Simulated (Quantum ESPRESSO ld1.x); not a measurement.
Problem. Species: U. Configuration: [Rn] 5f3 6d1 7s1.75 7p0.25 (fractional occupations, a model configuration). All-electron calculation, Dirac Kohn-Sham, RPBE, spin-unpolarised, spherical densities, point nucleus; open shells fill j = l - 1/2 first. Program: ld1.x of Quantum ESPRESSO 7.5.

Spin-orbit splittings of the eigenvalues, e(l+1/2) - e(l-1/2), with zeta = 2 splitting/(2l+1) and mean radii in bohr:

shell  occ.  splitting (eV)  zeta (eV)  <r> j=l-1/2  <r> j=l+1/2
2p        6            3830       2553      0.04576      0.05600
3p        6           882.4      588.3       0.1382       0.1566
3d       10           178.9      71.56       0.1351       0.1405
4p        6           230.0      153.3       0.3183       0.3548
4d       10           42.28      16.91       0.3516       0.3626
4f       14           11.01      3.146       0.3521       0.3575
5p        6           54.28      36.19       0.6952       0.7742
5d       10           8.042      3.217       0.8685       0.8967
5f        3          0.8208     0.2345        1.486        1.544
6p        6           8.814      5.876        1.654        1.894
6d        1               ?          ?        3.172        3.409
7p     0.25          0.5333     0.3555        5.536        6.566

Estimate the 6d splitting.

Solution. 0.4890 eV (zeta = 0.1956 eV).

Cost: the run behind this took 2 s of wall time on one thread (processor not recorded).
